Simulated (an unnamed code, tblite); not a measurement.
Spin states of Zr2C2 (the lowest singlet isomer of a short search), each relaxed with PBE0-D4/def2-TZVP in the unnamed code. Electronic energies in the gas phase.

In the def2 sets Zr takes a core potential; there is no spin–orbit coupling. The xTB rows come from tblite. Correlated methods freeze 2 core orbitals; core or outer-core shells of Zr are correlated, in sets that lack core-valence functions. Another isomer (singlet) lies 0.08 eV lower at r2SCAN-D4/def2-TZVP.

Singlet geometry (Cs within 0.1 Å):

```
atom    x (Å)    y (Å)    z (Å)
 Zr1  -0.9759  -0.1498   1.5165
 Zr2  -0.8734   0.5533  -0.8900
  C3   0.7087  -0.3175   0.2869
  C4   1.1407  -0.0860  -0.9135
```

Triplet geometry (Cs within 0.1 Å):

```xyz
4

Zr   -1.143   -0.994   -1.006
Zr   -0.736    0.343    1.127
C     0.646   -0.035   -0.512
C     1.232    0.687    0.391
```

Quintet geometry (Cs within 0.1 Å):

```xyz
4

Zr    0.550   -1.760   -0.395
Zr   -0.882    0.011    1.189
C     0.418    0.334   -0.630
C    -0.086    1.416   -0.164
```

⟨S²⟩: triplet 2.04 at PBE0-D4/def2-TZVP (pure 2.00), quintet 6.02 at PBE0-D4/def2-TZVP (pure 6.00).

Run but left out: HF/def2-TZVP, r2SCAN-D4/def2-TZVP, PBE-QIDH/def2-TZVP (singlet: restricted singlet, unstable towards broken spin symmetry).

Only these spin states were relaxed. Higher spins weren't run and may lie lower.

Problem. Estimate which spin state lies lowest at each of these levels, and by how much: GFN1-xTB; GFN2-xTB; PBE-D4/def2-TZVP; revPBE-D4/def2-TZVP; PBE0-D4/def2-TZVP; CAM-B3LYP-D4/def2-TZVP; ωB97M-V/def2-TZVP; RPA@PBE/def2-TZVP.

Solution. 
```
                 level  triplet − singlet (kJ/mol)  quintet − singlet (kJ/mol)  lowest of these                                   remarks
              GFN1-xTB                       -20.4                      -110.4          quintet                                         –
              GFN2-xTB                       -48.7                      -153.8          quintet                                         –
      PBE-D4/def2-TZVP                        13.3                        45.4          singlet                                         –
   revPBE-D4/def2-TZVP                        13.1                        38.5          singlet                                         –
     PBE0-D4/def2-TZVP                        14.6                        33.0          singlet                                         –
CAM-B3LYP-D4/def2-TZVP                        17.7                        30.6          singlet                                         –
     ωB97M-V/def2-TZVP                        17.5                        32.5          singlet                                         –
     RPA@PBE/def2-TZVP                        15.3                        37.5          singlet  test for broken spin undecided (singlet)
```

Change of the quintet − singlet gap on mixing in exact exchange, in kJ/mol: PBE to PBE0 (25 % exact exchange) -12.5. The xTB methods have no spin-polarisation term.

Time and hardware: timed runs behind this (inputs of 4 atoms), on Arm Neoverse V1. Of these: PBE-D4/def2-TZVP single point in the unnamed code (3 runs), 1.6 to 7.5 s each on 4 threads; revPBE-D4/def2-TZVP single point in the unnamed code (3 runs), 1.6 to 7.5 s each on 4 threads; CAM-B3LYP-D4/def2-TZVP single point in the unnamed code (3 runs), 3.3 to 13 s each on 4 threads; PBE0-D4/def2-TZVP relaxation in the unnamed code (3 runs), 10 to 20 s each on 4 threads; wB97M-V/def2-TZVP single point in the unnamed code (3 runs), 24 to 51 s each on 4 threads. The hosts were shared, so the times are rough. The unnamed code was a development build.
